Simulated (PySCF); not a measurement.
Computed with PySCF with PBE-D3(BJ)/def2-TZVP // BP86-D3(BJ)/def2-SVP. All species are isolated molecules in the gas phase. 

Reference species: [Zr(Cl)4] (neutral, multiplicity 1).

```yaml
LUMO: -3.55 eV
HOMO: -8.34 eV
```

Changed species: [Zr(Cl)(CH3)3] (3 of 4 Cl replaced by CH3; the reference has 0 of 4 Cl replaced by CH3).

What does the change do to the LUMO and HOMO?

the LUMO rises by 1.10 eV, to -2.45 eV; the HOMO rises by 1.86 eV, to -6.48 eV.
